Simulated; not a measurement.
The numbers below are computed, except where a source is named.
Species: Hg. Configuration: [Hg]. Level of theory: scalar-relativistic Kohn-Sham, BLYP, spin-polarised, spherical densities, point nucleus (a radial shooting solver on a logarithmic mesh with Libxc functionals).

Normalised radial functions P(r) = r R(r), r in bohr:

```
   r/bohr * 4f, o 5d (the largest magnitude, 1.48, reaches the edge; | marks zero, & curves that meet)
 0.000626                             &
0.0007287                             &
0.0008483                             &
0.0009876                             &
  0.00115                             &
 0.001338                             &
 0.001558                             &
 0.001814                             &
 0.002112                             &
 0.002458                             &
 0.002862                             &
 0.003332                             &
 0.003879                             &
 0.004516                             &
 0.005257                             &
  0.00612                             &
 0.007124                             &
 0.008294                             &
 0.009656                             &
  0.01124                             &
  0.01309                             &
  0.01523                             &
  0.01774                             &
  0.02065                             &
  0.02404                             *o
  0.02798                             *o
  0.03257                             *o
  0.03792                             * o
  0.04415                             * o
  0.05139                             |* o
  0.05983                             |*  o
  0.06965                             | * o
  0.08109                             |  * o
   0.0944                             |   *o
   0.1099                             |    o*
   0.1279                             |    o  *
   0.1489                             |  o       *
   0.1734                             |o             *
   0.2019                            o|                 *
    0.235                         o   |                     *
   0.2736                       o     |                       *
   0.3185                     o       |                         *
   0.3708                     o       |                          *
   0.4316                       o     |                         *
   0.5025                           o |                       *
    0.585                             | o                  *
    0.681                             |      o         *
   0.7928                             |          o *
   0.9229                             |        *     o
    1.074                             |     *         o
    1.251                             |   *           o
    1.456                             | *            o
    1.695                             |*           o
    1.973                             *         o
    2.297                             *       o
    2.675                             *     o
    3.114                             *   o
    3.625                             * o
     4.22                             *o
    4.912                             *o
    5.719                             &
    6.658                             &
    7.751                             &
    9.023                             &
```

4f: eigenvalue -95.739 eV, 0 radial nodes, <r> = 0.483 bohr, 90 % of the charge inside 0.772 bohr. 5d: eigenvalue -9.703 eV, 2 radial nodes at r = 0.189, 0.547 bohr, <r> = 1.50 bohr, 90 % of the charge inside 2.35 bohr.

Time and hardware: the run behind this needed 0.27 s of wall time on one thread (processor not recorded).
